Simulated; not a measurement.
Input (RI-MP2/def2-TZVPP):
A basis named .json is the Basis Set Exchange file of that set.

Input:
```yaml
crystal:
  periodic: [false, false, false]
  atoms:
    - {symbol: Br, position_ang: [0.42877912, 0.09205850, 0.55726937]}
    - {symbol: H, position_ang: [-0.38460798, 1.11982315, 1.13864595]}
    - {symbol: O, position_ang: [-1.38649416, -0.34871627, -1.87152684]}
    - {symbol: H, position_ang: [-1.80168252, -1.23196210, -1.90147051]}
    - {symbol: H, position_ang: [-0.97347071, -0.11130908, -2.72384759]}
    - {symbol: H, position_ang: [-0.75555457, -0.20886916, -1.04554114]}
basis:
  gaussian:
    orbitals: def2-TZVPP
    fitting: {mean_field: def2-universal-jkfit, correlation: def2-TZVPP-RIFIT.json}
total_charge: 1
magnetization: {spin_polarized: false}
correlation: {method: mp2, electrons: outside_noble_gas}
```

Output:

```
Functional definition: HF
integrals: 0.06 GiB planned
415 factors; integrals over basis functions are off by at most 1.1e0 eV
355 factors; integrals over basis functions are off by at most 1.2e2 eV
mean field: 0.30 GiB planned
mean field evaluation 1: about -72089.3601 eV, gradient 4.6e1 eV
mean field evaluation 2: about -72091.7462 eV, gradient 2.7e1 eV
mean field evaluation 4: about -72092.7486 eV, gradient 7.2e-1 eV
mean field evaluation 8: about -72092.7507 eV, gradient 2.4e-6 eV
mean field -72092.75068217 eV, -2649.3597213484 hartree, gradient 2.4e-6 eV, S^2 0.000000; 0 other end points of the search recorded, 0 dependent functions left out
15 core orbitals not correlated
reference -72092.75068217 eV, -2649.3597213484 hartree; 8, 8 occupied and 112, 112 virtual orbitals, 355 factors
second order -11.95401939 eV of doubles, -0.00000000 eV of singles
Total energy: -72104.70470156 eV, -2649.7990234582 hartree
```

It need not be the lowest isomer of its formula.
